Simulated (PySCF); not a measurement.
Structure problem from calculated spectra and properties.

Elements present: B, C, Cl, H and O. Monoisotopic mass: 161.9577 u.

| Property | Result |
| --- | --- |
| 13C NMR | chemical shifts (computed TMS as zero) by class: 62.1 (2 C) ppm [GIAO PBE0/pcSseg-1] |
| Dipole | 6.09 D [wB97X-D/def2-SVPD] |
| Rotational structure | rotational constants A, B, C: 1.389, 1.299, 1.147 GHz [PBE0-D3(BJ)/def2-SVP] |
| NMR, other nuclei | isotropic shieldings of nuclei other than C and H, by class: 85 (1 B), 276 (1 O), 823 (3 Cl) ppm [GIAO PBE0/pcSseg-1] |
| Triplet | lowest triplet excitation (Tamm–Dancoff): 7.86 eV [TDA wB97X-D/def2-SVPD] |
| UV, strongest line | among the 10 lowest singlet transitions: S10 at 8.93 eV (139 nm, f = 0.094) [TDDFT wB97X-D/def2-SVPD] |
| Valence photoelectron | vertical ionisation energy: 10.38 eV [ΔSCF wB97X-D/def2-SVPD] |
| XPS | B1s 199.1, Cl2p3/2 205.6 (×3), C1s 293.6 (×2), O1s 541.4, Cl1s 2828.2 (×3) eV [ΔSCF SCAN, pcX-2 on the ionised atom, pcseg-1 elsewhere, spin-free X2C, 2p3/2 from a spin–orbit splitting computed afterwards within the 2p shell] |
| Polarisability | 84.1 au [wB97X-D/def2-SVPD] |

Gas-phase values; electronic properties from PySCF, density fitting. Levels stand in brackets. Isolated species at its PBE0-D3(BJ)/def2-SVP geometry, gas phase. NMR classes are plain means over equivalent atoms (diastereotopic ones count apart unless rotation or inversion swaps them), as if these changed places fast.

Problem. Which formula fits the mass and the elements?

Solution. C2H6BCl3O (calculated 161.9577). No other formula that holds each of these elements comes within 0.0003 u with a fitting electron parity and a possible valence count.

Problem. Propose a structure and show how it fits.

Solution. 2 carbons fall into 1 class: carbon bonded to O and 3 H (62.1 ppm, 2 C). The other shieldings belong to: 85 ppm, boron bonded to 3 Cl and O; 276 ppm, oxygen bonded to B and 2 C; 823 ppm, chlorine bonded to B. The core levels belong to: B1s 199.1 eV, boron bonded to 3 Cl and O; Cl2p3/2 205.6 eV, chlorine bonded to B; C1s 293.6 eV, carbon bonded to O and 3 H; O1s 541.4 eV, oxygen bonded to B and 2 C; Cl1s 2828.2 eV, chlorine bonded to B. One atom of each topological class was ionised and stands for its class. The optimised geometry has point group Cs and is an asymmetric top. Structure: B(OMe2)Cl3, `CO(C)->B(Cl)(Cl)Cl`. The assignments are read from this structure; whether some other isomer fits the data as well wasn't checked.

Timing: 4 timed runs behind this (inputs of 13 atoms) needed 58 s to 6.5 min of wall time each, on one thread of AMD EPYC. Of these: PBE0/pcSseg-1 NMR shielding, 58 s; PBE0-D3(BJ)/def2-SVP geometry optimisation, 2.1 min; TDDFT wB97X-D/def2-SVPD, 6.5 min. The times give a sense of scale, and aren't a controlled comparison. The hosts were shared with other jobs, which can slow a run.
